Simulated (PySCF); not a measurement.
Level of theory: PBE-D3(BJ)/def2-TZVP // PBE-D3(BJ)/def2-SVP (PySCF). Gas-phase values, no solvent. One relaxed conformer stands for a flexible species; it need not be the lowest. 

Reference species: [Zn(N(CH3)2)(SH)] (neutral, multiplicity 1).

```yaml
HOMO–LUMO gap: 3.25 eV
mean_distance_from_the_central_atom_to_its_bonded_neighbours: 1.997 Å
coordination_number: 2
charge on the central atom (Mulliken): 0.18 e
```

Changed species: [Zn(N(CH3)2)2] (0 of 2 N(CH3)2 replaced by SH; the reference has 1 of 2 N(CH3)2 replaced by SH).

Q: What does the change do to the HOMO–LUMO gap, mean distance from the central atom to its bonded neighbours, coordination number and charge on the central atom (Mulliken)?

A: the HOMO–LUMO gap rises by 0.15 eV, to 3.40 eV; the mean distance from the central atom to its bonded neighbours falls by 0.182 Å, to 1.815 Å; the coordination number is nearly the same; the charge on the central atom (Mulliken) decreases by 0.13 e, to 0.05 e.
